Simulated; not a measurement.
# SiH4O ··· CF4

The pair of SiH4O (SMILES [SiH3]O, atoms 1–6) and CF4 (SMILES FC(F)(F)F, atoms 7–11), both closed shells, in one local arrangement (a lower one may exist), relaxed at PBE0-D4/def2-TZVP:

```tsv
atom	x (Å)	y (Å)	z (Å)
Si1	-0.2308	-0.2232	-2.0100
O2	0.9734	0.3043	-1.0140
H3	-0.7073	-1.5795	-1.6241
H4	-1.3307	0.7576	-1.8714
H5	0.2214	-0.2815	-3.4274
H6	1.7787	-0.2127	-0.9761
F7	0.2699	1.4739	1.9345
C8	-0.1394	0.2496	2.1809
F9	-1.1255	-0.0652	1.3645
F10	0.8586	-0.5969	2.0154
F11	-0.5684	0.1734	3.4277
```

Computed with an electronic-structure code (basis: def2-TZVPPD, with def2-QZVPPD for the basis limit); correlated methods freeze the cores. B3LYP uses VWN-RPA correlation. Extrapolation: Hartree–Fock as exp(−7.88 √X), correlation as X^−2.97. Interaction energies count from these two fragments, frozen as in the pair, with the counterpoise correction; negative means bound.

Question: What is the interaction energy by CCSD(T) at an estimated basis limit (MP2 extrapolated from triple and quadruple zeta, plus CCSD(T) − MP2 in triple zeta)? (To be estimated.)

Answer: By the calculation: -6.0 kJ/mol. Hartree–Fock alone gives 0.4 kJ/mol at the basis limit, so without correlation the pair would not bind at this distance. It counts from the two fragments frozen as in the pair.

The same quantity by other methods in triple zeta, and each one's difference from that estimate:
```csv
method,E_int (kJ/mol),difference
PBE-D4,-6.3,-0.3
revPBE-D4,-5.0,1.0
BLYP-D4,-5.3,0.7
r2SCAN-D4,-7.2,-1.1
B97M-V,-6.4,-0.4
PBE0-D4,-6.2,-0.2
B3LYP-D4,-6.3,-0.3
HSE06-D4,-6.1,-0.1
wB97X-V,-7.1,-1.1
wB97M-V,-6.7,-0.7
B2PLYP,-1.9,4.1
HF,0.4,6.5
MP2,-4.6,1.4
CCSD,-4.5,1.6
CCSD(T),-5.4,0.7
```
Differences are method less estimate.

Basis-set superposition shift (counterpoise-corrected less uncorrected): CCSD(T) 2.7; MP2 2.6; HF 0.3; PBE0-D4 0.4; wB97M-V 0.4 kJ/mol.

No T1 diagnostic of these runs exceeds 0.012.

For scale, one of the runs: CCSD(T)/def2-TZVPPD, 353 basis functions, launched by `dft run in.yaml --threads 2 --pin off --events-out ev --progress --plain --max-ram 22528MiB --backend cuda --devices 0, --max-vram 18GiB`. Hardware: 2 CPU threads of an AMD EPYC 7R13 and a share of one NVIDIA H100, shared host. Wall time 19 s; peak host memory 0.86 GiB.
